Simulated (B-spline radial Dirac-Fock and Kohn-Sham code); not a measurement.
# Photoemission from Md at 6270 eV, detector at θ = 60°, φ = 180°

System: atomic mendelevium, configuration 1s2 2s2 2p6 3s2 3p6 3d10 4s2 4p6 4d10 4f14 5s2 5p6 5d10 5f13 6s2 6p6 7s2. Model: Dirac-Hartree-Slater photoionisation with a Latter tail; cross sections with all multipoles, angular parameters from the dipole term and its interference with E2. Program: a B-spline atomic structure program. Thresholds are orbital energies of the model. For linearly polarised light dσ/dΩ = σ/(4π) [1 + β P₂(cos θ) + (δ + γ cos²θ) sin θ cos φ], with θ from the polarisation vector and φ the angle between the beam and the projection of the electron momentum on the plane normal to the polarisation. The dipole factor is 1 + βP₂ and the non-dipole term is the rest of the bracket. Open shells are filled statistically over j.

The run's input, task.json:

```json
{"items": [{
  "Z": 101,
  "q": 0,
  "cfg": [[1, 0, 2], [2, 0, 2], [2, 1, 6], [3, 0, 2], [3, 1, 6], [3, 2, 10], [4, 0, 2], [4, 1, 6], [4, 2, 10], [4, 3, 14], [5, 0, 2], [5, 1, 6], [5, 2, 10], [5, 3, 13], [6, 0, 2], [6, 1, 6], [7, 0, 2]],
  "A": 258,
  "rrms": 5.8921,
  "do": "xps",
  "hv": [53.1, 61.2, 70.7, 77.5, 98.0, 100, 154.0, 155.0, 172.0, 200, 295.0, 300, 370.0, 373.0, 600, 649.0, 1040.0, 1253.6, 1750.0, 2600.0, 2810.0, 3340.0, 4910.0, 6000, 6270.0, 8047.8, 9251.7, 9920.0, 9950.0, 10700.0]
}]}
```

Launch: `python xray2_run.py task.json out`

```csv
subshell,threshold (eV),σ (kb),β,γ,δ,dipole factor,non-dipole term,dσ/dΩ (kb/sr)
3p3/2,5539.5,45.3,0.91,0.35,0.103,0.886,-0.166,2.60
3d3/2,4897.6,68.5,0.85,-0.37,0.009,0.894,+0.072,5.27
3d5/2,4616.0,89.9,1.07,-0.28,0.020,0.866,+0.043,6.51
4s,1997.1,4.04,1.61,0.67,-0.007,0.798,-0.139,0.212
4p1/2,1806.6,5.28,1.64,0.16,-0.018,0.795,-0.019,0.326
4p3/2,1403.4,12.9,1.61,-0.05,0.006,0.798,+0.005,0.822
4d3/2,1099.7,13.0,1.39,0.20,0.067,0.827,-0.102,0.748
4d5/2,1028.1,17.1,1.37,0.34,0.057,0.829,-0.123,0.959
4f5/2,626.5,5.48,1.03,0.99,0.217,0.871,-0.402,0.204
4f7/2,606.3,6.63,0.99,1.03,0.221,0.876,-0.414,0.244
5s,463.8,1.24,1.65,0.43,-0.008,0.794,-0.087,0.0699
5p1/2,383.6,1.51,1.71,0.05,-0.018,0.786,+0.005,0.0952
5p3/2,277.5,3.39,1.68,-0.05,0.008,0.790,+0.004,0.214
5d3/2,159.1,2.77,1.45,0.31,0.065,0.819,-0.122,0.154
5d5/2,143.3,3.58,1.39,0.43,0.056,0.826,-0.143,0.195
5f5/2,12.28,0.638,1.04,1.02,0.208,0.871,-0.401,0.0238
5f7/2,9.91,0.746,0.99,1.06,0.212,0.876,-0.413,0.0275
6s,66.32,0.256,1.66,0.38,-0.009,0.793,-0.076,0.0146
6p1/2,41.96,0.260,1.73,0.04,-0.018,0.784,+0.008,0.0164
6p3/2,25.45,0.481,1.69,-0.05,0.009,0.789,+0.003,0.0303
7s,5.70,0.0188,1.66,0.38,-0.009,0.793,-0.074,0.00107
```

Values without a named source are computed, but for edge energies of neutral atoms, which are taken from tables.
